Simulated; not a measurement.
Start from `F[SiH](Cl)C(F)(F)F` and change one atom or group to get `FC(F)(F)[O][GeH2][Cl]`.

PBE0-D4/def2-TZVP geometries, multiplicity 1. Each molecule was computed in one conformer, which needn't be the lowest.

Scalar relativity is left out up to krypton.

| property | `F[SiH](Cl)C(F)(F)F` |
| --- | --- |
| LUMO energy (ωB97M-V/def2-TZVPP) / eV | 1.56 |
| HOMO–LUMO gap (PBE0/def2-TZVPP) / eV | 9.29 |
| HOMO–LUMO gap (ωB97M-V/def2-TZVPP) / eV | 13.41 |
| LUMO energy (PBE0/def2-TZVPP) / eV | -0.31 |
| size of the dipole moment (B3LYP/def2-TZVPP) / D | 1.62 |
| HOMO energy (PBE0/def2-TZVPP) / eV | -9.60 |

Q: What does the change do to each property? (Best estimate.)

A: The calculation gave: 
| property | `FC(F)(F)[O][GeH2][Cl]` | shift |
| --- | --- | --- |
| LUMO energy (ωB97M-V/def2-TZVPP) / eV | 1.43 | -0.13 |
| HOMO–LUMO gap (PBE0/def2-TZVPP) / eV | 8.89 | -0.40 |
| HOMO–LUMO gap (ωB97M-V/def2-TZVPP) / eV | 13.10 | -0.31 |
| LUMO energy (PBE0/def2-TZVPP) / eV | -0.52 | -0.21 |
| size of the dipole moment (B3LYP/def2-TZVPP) / D | 3.01 | 1.39 |
| HOMO energy (PBE0/def2-TZVPP) / eV | -9.41 | 0.19 |

With PBE0 the HOMO rises by 0.19 eV and the LUMO falls by 0.21 eV, so the gap narrows by about 0.40 eV. PBE moves the HOMO by 0.07 eV and ωB97M-V by 0.18 eV. Dipoles are sizes alone; their direction can turn.

B3LYP here is the variant with VWN-RPA as its local correlation; programs differ in this.

Positive LUMOs are unbound, so they and the gaps depend on the basis.

Wall times of runs on species here (8 to 9 atoms): PBE0-D4/def2-TZVPP single point (2 runs), 1.9 to 4.1 s each on 2 to 4 threads, plus one NVIDIA H100 GPU for one of the runs; PBE0-D4/def2-TZVP vibrational analysis, 2.7 min on 4 threads. The processor was AMD EPYC 7R13 (where recorded). Some hosts and some GPUs were shared, so the times are rough. The program was a development build.
